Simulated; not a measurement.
Values are calculated unless marked as measured or tabulated.
All-electron atom: Cu4+ in [Ar] 3d5 4p2 (not the ground configuration).

Code: a radial shooting solver on a logarithmic mesh with Libxc functionals. Model: non-relativistic Kohn-Sham, PBE, spin-polarised, spherical densities, point nucleus; open shells are filled with parallel spins first.

Energy parts (hartree):
| part | energy |
|---|---|
| total | -1633.02674 |
| kinetic | 1632.03835 |
| electron-nucleus | -3824.98583 |
| Hartree | 623.94354 |
| exchange-correlation | -64.02279 |

Orbitals (lengths in bohr, moments of r in powers of bohr; <r^-3> diverges for s and p1/2; r(max) is where P^2 peaks):
orbital  occ.  eigenvalue (hartree)      <r>   <r^-3>   r(max)
1s up       1             -324.9765  0.05291        -  0.03489
1s down     1             -324.9701  0.05291        -  0.03489
2s up       1             -41.98955   0.2389        -   0.1999
2s down     1             -41.82971   0.2383        -   0.1997
2p up       3             -37.24582   0.2081    671.4   0.1597
2p down     3             -37.12425   0.2075    674.7   0.1595
3s up       1              -7.55929   0.6925        -   0.6113
3s down     1              -7.26996   0.6966        -   0.6132
3p up       3              -6.06081   0.7062    96.42   0.6076
3p down     3              -5.77221   0.7119    94.03   0.6104
3d up       5              -3.52557   0.7331    11.40   0.5523
3d down     0              -3.23026   0.7473    11.09   0.5596
4s up       0              -2.08375    1.788        -    1.637
4s down     0              -1.89936    1.790        -    1.637
4p up       2              -1.69962    1.960    14.29    1.783
4d up       0              -1.12530    2.416    1.444    2.168
5p up       0              -0.77988    3.921    4.697    3.862
4f up       0              -0.68252    3.195  0.08307    2.790

The highest occupied level is 4p up at -46.249 eV. The configuration is held as typed, so some empty levels lie below it. The spin density at the nucleus is -1.584 e/bohr^3 (1s -0.254, 2s -3.655, 3s 2.325), a Fermi contact field of -83 T. Spin moment in Bohr magnetons: 7. Virial ratio -V/T = 2.00061. The density falls to 0.001 e/bohr^3 at r = 3.37 bohr.

The calculation behind this took 0.13 s of wall time on one thread (processor not recorded).
